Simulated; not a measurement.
Basis sets compared for Cu(PMe3)(SMe) (C4H12CuPS). Total charge 0; singlet. Geometry r2SCAN-D4/def2-SVP. The program on 4 threads of Arm Neoverse V1 on a shared host; times are rough, and most runs start from earlier orbitals.

Cartesian coordinates in Å:
```
C 2.5581 -0.0847 0.4710
C 0.5066 1.8145 1.1128
C 0.2316 -0.9190 1.9281
C -2.9810 -0.6372 -2.8215
Cu -0.2615 -0.3597 -1.3762
P 0.7316 0.1025 0.4851
S -1.2018 -0.8303 -3.2430
H 2.9941 0.1645 1.4523
H 2.9887 0.5763 -0.2961
H 2.8186 -1.1216 0.2104
H 0.8804 2.5296 0.3646
H -0.5658 2.0113 1.2619
H 1.0403 1.9699 2.0648
H -0.8492 -0.8037 2.1008
H 0.4277 -1.9796 1.7100
H 0.7782 -0.6265 2.8397
H -3.3014 -1.3349 -2.0318
H -3.5686 -0.8609 -3.7256
H -3.2266 0.3894 -2.5071
```

No other spin state of charge 0 was run.

Binding counts from free atoms (C triplet, Cu doublet, P quartet, S triplet, H doublet) in the same basis, without a counterpoise term.

| level | functions | energy (Eh) | HOMO (eV) | LUMO (eV) | binding per atom (eV) | wall time |
| --- | --- | --- | --- | --- | --- | --- |
| PBE-D4/def2-SVP | 183 | -2538.4033 | -3.62 | -0.53 | 3.80 | 3.3 s |
| PBE0-D4/def2-SVP | 183 | -2538.5050 | -4.69 | 0.32 | 3.74 | 4.6 s |

Question: Estimate the rows for PBE-D4/def2-TZVP (with forces), PBE0-D4/def2-TZVP.

Answer: 
| level | functions | energy (Eh) | HOMO (eV) | LUMO (eV) | binding per atom (eV) | wall time |
| --- | --- | --- | --- | --- | --- | --- |
| PBE-D4/def2-TZVP (with forces) | 315 | -2539.0986 | -3.97 | -1.03 | 3.77 | 7 s |
| PBE0-D4/def2-TZVP | 315 | -2539.1816 | -5.00 | -0.20 | 3.72 | 14 s |
